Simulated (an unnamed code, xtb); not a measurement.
C5H3ClO2S: 7 structures ranked

7 gas-phase structures of C5H3ClO2S, from a drawn sample of its isomers (lower ones may exist). Each was relaxed with GFN2-xTB:

A. `O=COc1cscc1Cl`, a singlet
B. `O=C1C=CC(Cl)=C(S)O1`, a singlet
C. `O=C(O)c1sccc1Cl`, a singlet
D. `O=C(O)c1csc(Cl)c1`, a singlet
E. `O=C1C=CSC(O)=C1Cl`, a singlet
F. `O=C(O)c1ccc(Cl)s1`, a singlet
G. `OC1=CC(=S)C(Cl)=CO1`, a singlet

Question: Make a reasoned guess at their ranking by r2SCAN-D4/def2-SVP single-point energy.

Answer: Calculated order at r2SCAN-D4/def2-SVP: F (0.0), C (0.6), D (1.0), B (16.0), A (21.4), E (27.3), G (27.8) kcal/mol. Less than 1 kcal/mol parts F and C; C and D; E and G, so the order within those pairs means little.

Energies above the lowest of each column, in kcal/mol; the last columns are at B3LYP-D3(BJ)/def2-SVP geometries and were run for some of them only (a dash: not run or not comparable):

```
structure  GFN2-xTB  HF/STO-3G  r2SCAN-D4/def2-SVP  B3LYP-D3(BJ)/def2-SVP  CCSD(T)/def2-SVP + ΔMP2/def2-TZVPP
        F       1.6        0.9                 0.0                    0.0                                 0.2
        C       0.0        1.4                 0.6                    0.4                                 0.3
        D       2.2        0.0                 1.0                    0.6                                 0.0
        B       6.4        9.8                16.0                   14.4                                   –
        A      10.5        6.6                21.4                      –                                   –
        E      24.7       22.9                27.3                      –                                   –
        G      14.1       31.0                27.8                      –                                   –
```

CCSD(T)/def2-SVP + ΔMP2/def2-TZVPP has C and D and F within 1 kcal/mol of each other at the bottom, and every level picks one of them. CCSD(T)/def2-SVP + ΔMP2/def2-TZVPP orders those it was run on as D (0.0), F (0.2), C (0.3) kcal/mol. Less than 1 kcal/mol parts D and F; F and C, so the order within those pairs means little. Some further structures that were screened fall inside this span and aren't listed. Flexible structures stand in one conformer each, not always the lowest. Frequencies (GFN2-xTB) were run for C, D, F alone. ΔMP2 is the change of the MP2 energy from the smaller to the larger basis.

Over these structures GFN2-xTB departs from r2SCAN-D4/def2-SVP by 5.6 kcal/mol on average once a common shift is removed. The r2SCAN-D4/def2-SVP energy: about 2.6 s on a shared host (unnamed code).

Hardware used for the timed runs behind this: 4 threads of Arm Neoverse V1. The machines were shared, and the unnamed code was a development build.
